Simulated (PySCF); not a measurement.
Compound: C3HIO.
Bonds: O1–C2 (double), C2–C3, C3–C4 (double), C4–I5, C2–C4. Hydrogens: H6 on C3.

A GFN2-xTB structure with every atom displaced at random (by about 0.01 Å) was refined with PBE0-D3(BJ)/def2-SVP geometry optimisation, gas phase, def2 core potentials past Kr (PySCF 2.14.0). Values at the start:

| coordinate | start |
| --- | --- |
| O1=C2 | 1.185 Å |
| C2–C3 | 1.432 Å |
| C2–C4 | 1.478 Å |
| C3–C4 | 1.387 Å |
| C3–H6 | 1.070 Å |
| C4–I5 | 2.031 Å |
| O1–C2–C3 | 153.9° |
| O1–C2–C4 | 149.1° |
| C2–C3–C4 | 63.2° |
| C2–C4–C3 | 59.9° |
| C2–C4–I5 | 155.9° |
| C3–C2–C4 | 56.9° |
| C3–C4–I5 | 144.2° |

Task: How do these coordinates change at the PBE0-D3(BJ)/def2-SVP level?

Result: 
```csv
coordinate,PBE0-D3(BJ)/def2-SVP (Å or °),change
C3–C4,1.344,-0.043
C2–C4,1.439,-0.039
C4–I5,2.064,+0.033
C3–H6,1.092,+0.022
C2–C3,1.439,+0.007
O1=C2,1.192,+0.007
O1–C2–C4,152.7,+3.6
O1–C2–C3,151.6,-2.3
C2–C4–C3,62.1,+2.2
C3–C2–C4,55.7,-1.2
C2–C4–I5,154.7,-1.2
C3–C4–I5,143.1,-1.1
C2–C3–C4,62.2,-1.0
```

The energy falls by 8.4 kJ/mol over 9 energy and gradient evaluations, the largest force component goes from 0.0532 to 2.3e-04 Eh/bohr, and the atoms move by 0.021 Å rms after alignment. The bond that changes most is C3–C4 (unsaturated ring CH carbon to unsaturated ring carbon), which shortens by 0.043 Å. Bonds longer at the end by more than 0.005 Å: 4 of 6; shorter: 2. Rotational constants go from 12633, 1170, 1071 to 12831, 1164, 1068 MHz.

The run used 87 basis functions and 72 SCF cycles in all. On AMD EPYC 9R45, one thread (shared host), this took 19 s wall and 0.39 GiB of memory at its peak.

PBE0-D3(BJ)/def2-SVP frequencies: not computed here.
